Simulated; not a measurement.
Polarisability of the bromine ion Br+, [Ar] 3d10 4s2 4p4, at imaginary frequency. Method: non-relativistic Kohn-Sham, LB94 model potential, spin-unpolarised, spherical densities, point nucleus; computed with a radial shooting solver on a logarithmic mesh with Libxc functionals. Response by self-consistent Sternheimer equations with the Hartree and adiabatic LDA kernel.

w (hartree)  alpha1(iw) (bohr^3)
0.00266                    12.31
0.0143                     12.30
0.0360                     12.26
0.0697                     12.15
0.118                      11.88
0.186                      11.31
0.280                      10.27
0.413                      8.664
0.605                      6.589
0.892                      4.417
1.35                       2.591
2.12                       1.340
3.59                      0.6187
6.94                      0.2436
17.5                     0.06043

Static values: alpha1 = 12.31 bohr^3 (1.824 angstrom^3; uncoupled 19.26). C6 = 75.70, triple-dipole C9 = 678.1 atomic units. One-pole (London) frequency 4 C6 / (3 alpha1^2) = 0.666 hartree, against 0.842 for minus the highest occupied eigenvalue.

The calculation behind this took 0.99 s on one thread (processor not recorded).
